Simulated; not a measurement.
Values are calculated unless marked as measured or tabulated.
Task: Coulomb parameter of the 4f shell of the holmium ion Ho+ in the model configuration [Xe] 4f11 6s1, as a second difference U = [E(n + 0.5) + E(n - 0.5) - 2 E(n)] / (0.5)^2 with all orbitals relaxed. "Bare": the charge of the atom changes with n. "Screened": the 6s shell takes up the change at fixed total charge, which measures U(4f,4f) + U(6s,6s) - 2 U(4f,6s). Level of theory: Dirac Kohn-Sham, PBE, spin-unpolarised, spherical densities, finite nucleus; open shells are shared between the two j in proportion to 2j + 1; Fermi nuclear charge, rms radius 5.2022 fm (a radial shooting solver on a logarithmic mesh with Libxc functionals). Estimate both.

Result: U(bare) = 14.485 eV, U(screened by 6s) = 5.857 eV.

Run times: 5 timed runs behind this needed 0.15 to 0.25 s of wall time each (median 0.17 s), on one thread (processor not recorded).
